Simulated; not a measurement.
Reaction (substitution at a C–Si bond): `C[SiH](F)CS` + `O[SiH]` → `CO[SiH]` + `F[SiH2]CS`

Calculated with an electronic-structure code (gas phase, PBE0-D4/def2-TZVP geometries, no zero-point term in ΔE). CCSD(T)/CBS adds triple-zeta CCSD(T) − MP2 to the extrapolated MP2 energy (def2 sets, frozen cores). This one scheme is used for every species. DFT in def2-TZVPP. B3LYP here is the variant with VWN-RPA as its local correlation; programs differ in this. Each species was taken in one conformer, which may not be the lowest.

| level | ΔE (kcal/mol) |
| --- | --- |
| ωB97X-V | 23.4 |
| ωB97M-V | 24.6 |
| B2PLYP | 23.1 |
| B3LYP | 21.9 |
| MP2/def2-TZVPP | 25.5 |
| CCSD/def2-TZVPP | 23.9 |
| HF/def2-QZVPP | 20.5 |
| MP2/CBS(def2) | 26.4 |

Question: What does CCSD(T)/CBS give? (Estimate.)

Answer: Computed: +24.9 kcal/mol. The listed levels differ from it by -1.5, -0.3, -1.8, -3.0, 0.6, -1.0, -4.4, 1.5 kcal/mol.

Largest T1 diagnostic among the species: 0.016.

In def2-TZVPP, CCSD(T) changes the Hartree–Fock value by +3.4 kcal/mol (the triples alone add +0.2 kcal/mol) and MP2 changes it by +4.9 kcal/mol. The D4 term adds +0.7 kcal/mol with B3LYP and +0.5 kcal/mol with PBE0; it sums over pairs of atoms, weighted by their polarisabilities, and B3LYP, whose exchange is more repulsive, gets the larger term.

CCSD(T)/CBS has its own doubt, a few kJ/mol and more with outer-core shells, so smaller differences from it don't rank the levels.

Wall-clock times of runs on species here (4 to 12 atoms): PBE0-D4/def2-TZVPP single point (4 runs), 0.3 to 4 s each; wB97M-V/def2-TZVPP single point (4 runs), 1.2 to 15 s each; PBE0-D4/def2-TZVP relaxation (4 runs), 2.1 to 38 s each; CCSD(T)/def2-TZVPP single point (4 runs), 1 s to 4.2 min each. They ran on 2 to 4 threads of various AMD EPYC and Arm Neoverse processors (where recorded). Some hosts were shared, and the program was a development build.
